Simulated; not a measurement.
Compare A (`O=CC([SiH3])[SiH3]`) with its isomer B (`C=CO[SiH2][SiH3]`).

Isolated molecules relaxed with PBE0-D4/def2-TZVP; ΔE leaves out vibrations. CCSD(T)/CBS adds triple-zeta CCSD(T) − MP2 to the extrapolated MP2 energy (def2 sets, frozen cores). Functionals use def2-TZVPP. Each species was taken in one conformer, which may not be the lowest.

Question: Which is lower in electronic energy at CCSD(T)/CBS, and by how much? (Estimate.)

Answer: The calculation gave: B, by 32.2 kJ/mol.

Question: Give E(B) − E(A) in kJ/mol with CCSD(T)/def2-TZVPP, PBE0-D4, CCSD(T)/def2-SVP, ωB97M-V, PBE-D4, BLYP-D4, MP2/def2-TZVPP. (An estimate is asked.)

Answer: the program gave: CCSD(T)/def2-TZVPP -27.6, PBE0-D4 -30.9, CCSD(T)/def2-SVP -4.9, ωB97M-V -24.4, PBE-D4 -29.9, BLYP-D4 -33.9, MP2/def2-TZVPP -18.3. None reverses the order clearly.

Question: Does the order hold for the free energy at 298.15 K (harmonic terms from PBE0-D4)? (Estimate.)

Answer: Computed: Yes: G(B) − G(A) = -29.7 kJ/mol, for one conformer each. Modes under 60 cm⁻¹, often nearly free rotors, make the harmonic entropy too high.

Largest T1 diagnostic: 0.014.

Leaving LDA and LC-ωPBE aside and taking each functional with its dispersion term where it has one, the values, not all of them listed here, spread over 15.1 kJ/mol, from BHLYP-D4 to revPBE-D4. At CCSD(T), def2-SVP lies +27.3 kJ/mol from the extrapolated value and def2-TZVPP +4.6 kJ/mol.

Wall times of runs on species here (13 atoms): revPBE-D4/def2-TZVPP single point (2 runs), 2.3 to 2.7 s each; PBE0-D4/def2-TZVPP single point (2 runs), 3.8 to 3.9 s each; B97M-V/def2-TZVPP single point (2 runs), 12 to 13 s each; CCSD(T)/def2-TZVPP single point (2 runs), 3.9 to 4 min each. They ran on 4 threads of Arm Neoverse V1 or Arm Neoverse V2. The hosts were shared, so the times are rough. The program was a development build.
